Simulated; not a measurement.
A nudged elastic band was laid between two geometries of Cl₂H₂OSn (6 atoms, charge 0, multiplicity 1).

Level of theory: RKS CAM-B3LYP-D4/def2-SVP.

- movable images: 7
- climbing image: yes
- spring: 5.0 eV/Å²
- optimiser: quadratic models (default)
- start path: through a guess of the saddle point
- force threshold: 0.05 eV/Å
- iteration limit: 27
- end points: relaxed

Image 0:

```xyz
6
Properties=species:S:1:pos:R:3
Sn 0.071 -0.059 0.398
H 0.039 -0.088 2.088
Cl 2.234 0.175 -0.446
O -1.008 1.451 -0.219
H -1.060 1.538 -1.180
Cl -0.784 -2.015 -0.544
```

Image 8:

```xyz
6
Properties=species:S:1:pos:R:3
Sn 0.124 -1.044 0.978
H 0.095 1.519 0.141
Cl 2.130 0.078 0.155
O -0.741 1.098 0.417
H -1.187 0.856 -0.417
Cl -0.928 -1.505 -1.176
```

(1) Which bonds break or form, and what moves?

(2) What energy profile does the band end with?

(3) What is the geometry of the highest image?

Results:

(1) Bonds broken: Sn1–H2. Bonds formed: H2–O4.

(2) The run converged. The highest image is number 2 of 0 to 8, 44.6 kcal/mol above the first end and 72.9 kcal/mol above the last; the last end lies 28.3 kcal/mol below the first. Neighbouring images differ by up to 1.6 eV, so the band resolves the path poorly. A vibrational analysis at the climbing image gives one clearly imaginary mode, 1151i cm⁻¹: a first-order saddle point. The orbitals stay closed-shell, which can raise the energy where a bond breaks towards radicals; this wasn't checked here.

```json
{"image": "0", "path coordinate (Å)": "0.00", "energy (kcal/mol)": "0.0", "Sn1–H2 (Å)": "1.69", "H2–O4 (Å)": "2.96"}
{"image": "1", "path coordinate (Å)": "0.79", "energy (kcal/mol)": "10.4", "Sn1–H2 (Å)": "1.67", "H2–O4 (Å)": "3.18"}
{"image": "2", "path coordinate (Å)": "1.57", "energy (kcal/mol)": "44.6", "Sn1–H2 (Å)": "1.76", "H2–O4 (Å)": "3.31"}
{"image": "3", "path coordinate (Å)": "2.47", "energy (kcal/mol)": "7.9", "Sn1–H2 (Å)": "2.69", "H2–O4 (Å)": "3.84"}
{"image": "4", "path coordinate (Å)": "3.37", "energy (kcal/mol)": "4.4", "Sn1–H2 (Å)": "3.54", "H2–O4 (Å)": "4.16"}
{"image": "5", "path coordinate (Å)": "4.26", "energy (kcal/mol)": "3.6", "Sn1–H2 (Å)": "3.47", "H2–O4 (Å)": "3.37"}
{"image": "6", "path coordinate (Å)": "5.16", "energy (kcal/mol)": "0.1", "Sn1–H2 (Å)": "3.01", "H2–O4 (Å)": "2.33"}
{"image": "7", "path coordinate (Å)": "6.06", "energy (kcal/mol)": "-7.9", "Sn1–H2 (Å)": "2.47", "H2–O4 (Å)": "1.27"}
{"image": "8", "path coordinate (Å)": "6.95", "energy (kcal/mol)": "-28.3", "Sn1–H2 (Å)": "2.70", "H2–O4 (Å)": "0.98"}
```

(3) 
```xyz
6
Properties=species:S:1:pos:R:3
Sn -0.344 -0.061 0.552
H 0.987 -0.019 1.704
Cl 2.232 0.149 0.340
O -1.104 1.491 -0.375
H -1.347 1.311 -1.294
Cl -0.931 -1.870 -0.830
```

The run took 9.2 min on 2 threads of Intel(R) Xeon(R) Platinum 8259CL CPU @ 2.50GHz (Skylake/Cascade Lake) (shared host), peak memory 0.26 GiB.
